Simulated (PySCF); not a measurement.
# The first ionisation energy along the 6p block

Calculated with PySCF 2.14 from differences of total energies of unrestricted determinants, without spin-orbit coupling. Values in eV. The last column holds reference values (NIST; (s) semi-empirical, (t) theoretical, else measured). Unmarked ones compare directly (S terms, centres of terms, or small fine structure); those marked * lie between the lowest fine-structure levels and include a spin-orbit shift.

| element | configurations | UHF | MP2 (valence) | SCS-MP2 (valence) | CCSD (valence) | CCSD(T) (valence) | reference |
| --- | --- | --- | --- | --- | --- | --- | --- |
| Tl (aug-cc-pVQZ-DK3, spin-free X2C) | [Xe] 4f14 5d10 6s2 6p1 → [Xe] 4f14 5d10 6s2 | 4.997 | 5.192 | 5.176 | 5.230 | 5.246 | 5.464 |
| Pb (aug-cc-pVQZ-DK3, spin-free X2C) | [Xe] 4f14 5d10 6s2 6p2 → [Xe] 4f14 5d10 6s2 6p1 | 6.575 | 6.864 | 6.800 | 6.892 | 6.913 | 7.417 * |
| Bi (aug-cc-pVQZ-DK3, spin-free X2C) | [Xe] 4f14 5d10 6s2 6p3 → [Xe] 4f14 5d10 6s2 6p2 | 8.217 | 8.597 | 8.479 | 8.600 | 8.628 | 7.286 * |
| Po (aug-cc-pVQZ-DK3, spin-free X2C) | [Xe] 4f14 5d10 6s2 6p4 → [Xe] 4f14 5d10 6s2 6p3 | 7.278 | 8.008 | 8.084 | 8.125 | 8.163 | 8.418 * |
| At (aug-cc-pVQZ-DK3, spin-free X2C) | [Xe] 4f14 5d10 6s2 6p5 → [Xe] 4f14 5d10 6s2 6p4 | 8.984 | 9.797 | 9.818 | 9.838 | 9.886 | 9.318 * |
| Rn (aug-cc-pVQZ-DK3, spin-free X2C) | [Rn] → [Xe] 4f14 5d10 6s2 6p5 | 10.758 | 11.640 | 11.598 | 11.596 | 11.646 | 10.748 * |

For Pb, Bi, Po, At a determinant mixes LS terms or the coupling is close to jj, so these rows are model values.

"Valence" correlates the outer s and p shells and, in groups 3 to 12 and the f block, the outer d or f shell, open or full, or the next shell where the ion has no valence electron left; the wider scheme adds the next inner shell.
